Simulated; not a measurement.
```yaml
crystal:
  periodic: [false, false, false]
  atoms:
    - {symbol: N, position_ang: [-0.280582, 0.695674, 1.234247]}
    - {symbol: C, position_ang: [0.476054, -0.226415, 0.846019]}
    - {symbol: F, position_ang: [1.199029, -1.006774, 1.645205]}
    - {symbol: O, position_ang: [0.666721, -0.567439, -0.401253]}
    - {symbol: As, position_ang: [-0.158453, 0.588318, -1.591546]}
    - {symbol: H, position_ang: [-0.280885, 0.806790, 2.240796]}
    - {symbol: H, position_ang: [0.046340, -0.440807, -2.703022]}
    - {symbol: H, position_ang: [-1.575925, 0.093654, -1.326349]}
basis:
  gaussian: {orbitals: aug-pcseg-2}
magnetization: {spin_polarized: true, initial_magnetization: 3}
hamiltonian: {xc: {name: B97}}
output: {forces: true}
```

```sh
$ dft run in.yaml --threads 4 --pin off --events-out ev --progress --plain --max-ram 10444MiB
```

Shortened log:

```
Error: a molecule whose nuclei and cores have a total charge of 66 cannot have a net charge of 0 together with 3 unpaired electrons
```

What is wrong with this run?

The number of unpaired electrons doesn't fit the electron count. The program refused the input.
